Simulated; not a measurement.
Consider the redistribution: `[OH][Ga]([F])[CH2][SiH3]` + `[OH][GaH][SH]` → `[OH][Ga]([OH])[F]` + `[SiH3][CH2][GaH][SH]`.

Computed with an electronic-structure code on PBE0-D4/def2-TZVP structures; ΔE is electronic, products minus reactants. CCSD(T)/CBS adds triple-zeta CCSD(T) − MP2 to the extrapolated MP2 energy (def2 sets, frozen cores). Functionals use def2-TZVPP. B3LYP here is the variant with VWN-RPA as its local correlation; programs differ in this. For Ga outer-core shells are correlated without core-valence functions, which leaves a few kJ/mol of doubt a bond. Scalar relativity is left out up to krypton. Each species was taken in one conformer, which may not be the lowest.

| level | ΔE (kJ/mol) |
| --- | --- |
| B3LYP-D4 | 15.3 |
| ωB97X-V | 14.9 |
| r2SCAN | 16.3 |
| CCSD/def2-TZVPP | 11.0 |
| HF/def2-QZVPP | 12.1 |
| SCS-MP2/def2-QZVPP | 12.1 |
| HF/CBS(def2) | 12.2 |
| CCSD/CBS(def2) | 14.1 |

**Question.** What does CCSD(T)/CBS give? (Estimate.)

**Answer.** The program gave: +14.1 kJ/mol. The listed levels differ from it by 1.2, 0.8, 2.2, -3.1, -2.0, -2.0, -1.9, 0.0 kJ/mol.

Largest T1 diagnostic among the species: 0.014.

The D4 term adds −3.2 kJ/mol with B3LYP and −1.8 kJ/mol with PBE0; it sums over pairs of atoms, weighted by their polarisabilities, and B3LYP, whose exchange is more repulsive, gets the larger term.

CCSD(T)/CBS has its own doubt, a few kJ/mol and more with outer-core shells, so smaller differences from it don't rank the levels.

Wall-clock times of runs on species here (6 to 11 atoms): PBE0-D4/def2-TZVPP single point (4 runs), 1.8 to 5.5 s each; wB97X-V/def2-TZVPP single point (4 runs), 4.3 to 14 s each; PBE0-D4/def2-TZVP relaxation (4 runs), 16 s to 2.6 min each; CCSD(T)/def2-TZVPP single point (4 runs), 23 s to 5.1 min each. They ran on 2 to 4 threads of Arm Neoverse V2 (where recorded). Some hosts were shared, and the program was a development build.
